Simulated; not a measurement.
Molecular dynamics of CH$_{3}$AlOSi

The input (input.yaml):

```yaml
crystal:
  periodic: [false, false, false]
  atoms:
    - { symbol: O, position_ang: [-1.339273, -2.635293, 0.431944] }
    - { symbol: Si, position_ang: [-0.706128, -1.095831, 0.546481] }
    - { symbol: C, position_ang: [0.168987, 0.003741, -0.37652] }
    - { symbol: Al, position_ang: [0.828, 1.781934, -0.106092] }
    - { symbol: H, position_ang: [-1.180896, -3.070077, -0.418722] }
    - { symbol: H, position_ang: [0.61245, 2.583009, 1.255781] }
    - { symbol: H, position_ang: [1.61686, 2.432518, -1.332882] }
basis:
  gaussian: { orbitals: cc-pVDZ }
hamiltonian:
  xc: pbe0
  dispersion: d4
md:
  timestep: 0.5
  n_steps: 150
  ensemble: nve
  temperature: 1000.0
  initial_velocities: maxwell_boltzmann
  seed: 675682
scf:
  lower_state_search: "off"
```

Command:

```bash
$ dft run input.yaml --threads 1 --pin off --max-ram 2048MiB --backend cpu --events-out ev --progress --plain --runs-dir out
```

It starts from a relaxed structure.

Output, in part (step lines, the closing report, with atoms numbered from 0):

```
md step     0: t =     0.00 fs  T =  1000.0 K  F+E_penalty+E_count = -17594.32844024 eV  E_kin = 0.646300 eV  conserved = -17593.68214025 eV  (16 SCF iters)
[... lines left out ...]
Total energy: -17593.93017498 eV, -646.5650083365 hartree
Atom 0 at    -1.385278    -2.588920     0.601236 Å, force     0.838726     1.912531     0.093062 eV/Å
Atom 1 at    -0.623390    -1.047244     0.318269 Å, force    -1.687289    -2.505802     0.965545 eV/Å
Atom 2 at     0.321143    -0.066859    -0.566005 Å, force     1.138191     1.215690    -0.897251 eV/Å
Atom 3 at     0.731495     1.713360     0.032427 Å, force     0.870250     0.413435    -1.492468 eV/Å
Atom 4 at    -1.603181    -2.426893     1.538181 Å, force    -0.340182    -0.695732     0.040803 eV/Å
Atom 5 at     0.024006     2.433589     1.229830 Å, force    -0.044912     0.184057     0.331000 eV/Å
Atom 6 at     1.822681     2.525762    -1.042322 Å, force    -0.774783    -0.524180     0.959309 eV/Å
Dipole moment:    -0.372205    -0.351280     0.590824 e Å
```

The steps, from the saved trajectory:

| time (fs) | T (K) | potential energy less start (eV) | conserved less start (meV/atom) |
| --- | --- | --- | --- |
| 0 | 1000 | 0.000 | 0.00 |
| 2.5 | 756 | 0.159 | 0.16 |
| 5 | 481 | 0.337 | 0.22 |
| 7.5 | 456 | 0.353 | 0.23 |
| 10 | 597 | 0.261 | 0.08 |
| 12.5 | 523 | 0.309 | 0.15 |
| 15 | 501 | 0.324 | 0.22 |
| 17.5 | 681 | 0.206 | 0.03 |
| 20 | 535 | 0.302 | 0.18 |
| 22.5 | 415 | 0.380 | 0.21 |
| 25 | 530 | 0.305 | 0.19 |
| 27.5 | 696 | 0.197 | 0.07 |
| 30 | 544 | 0.296 | 0.10 |
| 32.5 | 296 | 0.457 | 0.30 |
| 35 | 506 | 0.320 | 0.08 |
| 37.5 | 594 | 0.263 | 0.13 |
| 40 | 552 | 0.291 | 0.18 |
| 42.5 | 595 | 0.263 | 0.20 |
| 45 | 698 | 0.196 | 0.10 |
| 47.5 | 578 | 0.273 | 0.08 |
| 50 | 292 | 0.460 | 0.30 |
| 52.5 | 473 | 0.342 | 0.11 |
| 55 | 634 | 0.237 | 0.09 |
| 57.5 | 538 | 0.300 | 0.17 |
| 60 | 479 | 0.338 | 0.22 |
| 62.5 | 600 | 0.259 | 0.15 |
| 65 | 696 | 0.197 | 0.05 |
| 67.5 | 532 | 0.304 | 0.22 |
| 70 | 576 | 0.275 | 0.13 |
| 72.5 | 622 | 0.245 | 0.07 |
| 75 | 386 | 0.398 | 0.18 |

The run went to its last step. The conserved energy stayed within 0.32 meV per atom of its start (net change 0.18 meV per atom), so the integration is sound. Over the second half the temperature averaged 0.56 of the 1000 K drawn at the start: a run that starts near a minimum puts about half its kinetic energy into the potential. A run of 0.075 ps of so small a system gives no equilibrium averages.

The same pairs are bonded in the first frame and the last. Pairs count as bonded within 1.25 times the sum of covalent radii (0.12 Å more for H–H).

Last frame:

```xyz
7
Properties=species:S:1:pos:R:3
O -1.385 -2.589 0.601
Si -0.623 -1.047 0.318
C 0.321 -0.067 -0.566
Al 0.732 1.713 0.032
H -1.603 -2.427 1.538
H 0.024 2.434 1.230
H 1.823 2.526 -1.042
```

Run time: 7 min on 1 thread of Intel(R) Xeon(R) Platinum 8259CL CPU @ 2.50GHz (Skylake/Cascade Lake), on a shared host, peak memory 0.16 GiB.
